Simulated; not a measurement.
Reactions of `[OH][AlH][CH2]S`.

Isolated molecules relaxed with PBE0-D4/def2-TZVP; ΔE leaves out vibrations. CCSD(T)/CBS adds triple-zeta CCSD(T) − MP2 to the extrapolated MP2 energy (def2 sets, frozen cores). This one scheme is used for every species. Double bonds are as drawn, so ΔE can hold a change between cis and trans. Functionals use def2-TZVPP. def2 core potentials past Kr. For Mo outer-core shells are correlated without core-valence functions, which leaves a few kJ/mol of doubt a bond. Each species was taken in one conformer, which may not be the lowest. Close contacts that the SMILES don't draw, and that count in the energies: S···Al 2.50 Å in `[CH3][AlH][CH2]S`; F···Al 2.04 Å in `[OH][AlH][S]BF`.

| reaction | CCSD(T)/CBS(def2) (kcal/mol) |
| --- | --- |
| `[OH][AlH][CH2]S` + `N[SiH3]` → `[OH][AlH][NH][SiH3]` + CH₃SH | -24.9 |
| `[OH][AlH][CH2]S` + `N/C=C\F` → `[OH][AlH]/[CH]=C/F` + `NCS` | ? |
| `[OH][AlH][CH2]S` + `OCF` → `[OH][AlH][O]CF` + CH₃SH | -34.1 |
| `[OH][AlH][CH2]S` + `CC1=CC=N1` → `[CH3][AlH][CH2]S` + `OC1=CC=N1` | 34.2 |
| `[OH][AlH][CH2]S` + `[NH]=[Mo](=[NH])([OH])[F]` → `[F][AlH][CH2]S` + `[NH]=[Mo](=[NH])([OH])[OH]` | ? |
| `[OH][AlH][CH2]S` + H–F → `[OH][AlH][CH2]F` + H₂S | ? |
| `[OH][AlH][CH2]S` + `BCN[SiH3]` → `[OH][AlH][CH2]N[SiH3]` + `BCS` | 3.3 |
| `[OH][AlH][CH2]S` + CH₃OH → `CO[CH2][AlH][OH]` + H₂S | 12.2 |
| `[OH][AlH][CH2]S` + `FBS` → `[OH][AlH][S]BF` + CH₃SH | -30.8 |

Question: Fill in the missing values. (An estimate is asked.)

Answer: Computed: `[OH][AlH][CH2]S` + `N/C=C\F` → `[OH][AlH]/[CH]=C/F` + `NCS`: 0.0 kcal/mol; `[OH][AlH][CH2]S` + `[NH]=[Mo](=[NH])([OH])[F]` → `[F][AlH][CH2]S` + `[NH]=[Mo](=[NH])([OH])[OH]`: -3.6 kcal/mol; `[OH][AlH][CH2]S` + H–F → `[OH][AlH][CH2]F` + H₂S: +16.4 kcal/mol.

Largest T1 diagnostic: 0.025, for `OC1=CC=N1`, so its coupled-cluster energy is less sure.

Wall-clock times of runs on species here (2 to 13 atoms): PBE0-D4/def2-TZVPP single point (25 runs), 0.15 to 5 s each; PBE0-D4/def2-TZVP relaxation (25 runs), 0.6 s to 1.7 min each; CCSD(T)/def2-TZVPP single point (25 runs), 0.25 s to 8 min each; PBE0-D4/def2-TZVP vibrational analysis (24 runs), 1.2 s to 3.6 min each. They ran on 2 to 4 threads of various Arm Neoverse and Intel Xeon processors (where recorded). Some hosts were shared, so the times are rough. The program was a development build.
